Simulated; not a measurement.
Question: Coulomb parameter of the 4d shell of neutral technetium in the model configuration [Kr] 4d4 5s2 5p1, as a second difference U = [E(n + 0.5) + E(n - 0.5) - 2 E(n)] / (0.5)^2 with all orbitals relaxed. "Bare": the charge of the atom changes with n. "Screened": the 5p shell takes up the change at fixed total charge, which measures U(4d,4d) + U(5p,5p) - 2 U(4d,5p). Calculated with a radial shooting solver on a logarithmic mesh with Libxc functionals: scalar-relativistic Kohn-Sham, LDA (Slater exchange, Perdew-Wang correlation), spin-unpolarised, spherical densities, finite nucleus; Fermi nuclear charge, rms radius 4.4112 fm. Estimate both.

Answer: U(bare) = 9.503 eV, U(screened by 5p) = 2.813 eV, against the Slater integral F0(4d,4d) = 15.309 eV with frozen orbitals. The step up makes a negative ion, whose loosely bound charge lowers the bare value.

Timing: 5 timed runs behind this took 0.07 to 0.08 s of wall time each (median 0.08 s), on one thread (processor not recorded).
